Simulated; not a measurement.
Sb3+, configuration [Kr] 4d10 5s2 (the NIST ground configuration). Calculated with a radial shooting solver on a logarithmic mesh with Libxc functionals: Dirac Kohn-Sham, LDA (Slater exchange, Perdew-Wang correlation), spin-unpolarised, spherical densities, point nucleus.

Radial electron density D(r) = 4 pi r^2 rho(r):

```
   r/bohr * D(r) (the largest magnitude, 84.2, reaches the edge; | marks zero)
  0.00173 |  *
 0.002289 |    *
 0.003053 |      *
  0.00404 |          *
 0.005388 |               *
  0.00713 |                      *
 0.009509 |                              *
  0.01258 |                                     *
  0.01678 |                                          *
   0.0222 |                                          *
  0.02961 |                                       *
  0.03918 |                                     *
  0.05226 |                                         *
  0.06915 |                                                  *
  0.09223 |                                                      *
    0.122 |                                              *
   0.1628 |                                      *
   0.2153 |                                          *
   0.2872 |                                           *
     0.38 |                           *
   0.5069 |              *
   0.6707 |               *
   0.8945 |              *
    1.184 |       *
    1.579 |  *
    2.089 |*
    2.786 *
    3.686 *
    4.916 *
```

D(r) has 4 maxima, at r = 0.0200, 0.0879, 0.257, 0.750 bohr, and minima at 0.0392, 0.168, 0.549 bohr, inside which lie 2.03, 11.19, 28.99 electrons.

Timing: the run behind this took 0.2 s (wall time) on one thread (processor not recorded).
